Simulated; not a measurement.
# A correction line for HF/def2-TZVPP: atomisation energy

The atomisation energy (no zero-point term) in kJ/mol of 8 molecular compounds of O: x at HF/def2-TZVPP, y at CCSD(T)/CBS estimate. Shapes, held fixed at every level: PBE0-D4/def2-TZVP. Flexible molecules stand in one conformer, not always the lowest. Programs: an electronic-structure code.

```
                                molecule  x (kJ/mol)  y (kJ/mol)
BSiH2Cl3O3 (SMILES OB(O)O[Si](Cl)(Cl)Cl)        3086        4261
                     C4H6O (vinyl ether)        3346        4608
            C3H8OSi (SMILES C=CO[SiH2]C)        3754        5037
          C4H5F3O (SMILES C=CCOC(F)(F)F)        3832           ?
         CH7BO3Si (SMILES C[SiH2]OB(O)O)        3957        5327
          C5H10O (vinyl isopropyl ether)        4794        6470
        C5H12O (tert-butyl methyl ether)        5273        7068
     C7H16O (tert-butyl isopropyl ether)        7161        9554
```

Question: Fit y = c + s·x to the known rows and predict y for C4H5F3O.

Answer: 
1. Means of the 7 rows: x = 4481.57, y = 6046.4.
2. Σ(Δx)² = 11944986, Σ(Δx·Δy) = 15576078, so the slope is 15576078/11944986 = 1.304.
3. Intercept: 6046.4 − (1.304) × 4481.57 = 202.4. The largest residual of the fit is 61.
4. C4H5F3O: 202.4 + 1.304 × 3832 = 5199 kJ/mol.

CCSD(T)/CBS estimate gives 5425 kJ/mol, so the prediction is off by -226 kJ/mol, more than the largest residual. Uncorrected, HF/def2-TZVPP misses C4H5F3O by -1593 kJ/mol, and the other rows by 1565 on average. The line removes about 85 % of this miss. Hartree–Fock lacks correlation, which doesn't scale simply with the atomisation energy. Left out in turn, the other rows are missed by 44 kJ/mol on average, so the withheld one doesn't follow the line. The CBS estimate extrapolates MP2 from def2-TZVPP and def2-QZVPP and adds CCSD(T) − MP2 in the triple-zeta set, cores frozen.

Wall-clock times with 10 to 24 atoms in the input: MP2/def2-QZVPP single point (8 runs), 3.6 to 19 s each on 2 to 4 threads, plus one NVIDIA H100 GPU for 7 of the runs; CCSD(T)/def2-TZVPP single point (8 runs), 5.5 to 54 s each on 2 to 4 threads, plus one NVIDIA H100 GPU for 7 of the runs. They ran on 2 to 4 threads of AMD EPYC 7R13 or Intel Xeon 6975P-C, plus one NVIDIA H100 GPU for 14 of the runs. The times give a sense of scale, and aren't a controlled comparison. The hosts and some GPUs were shared, and the program was a development build.
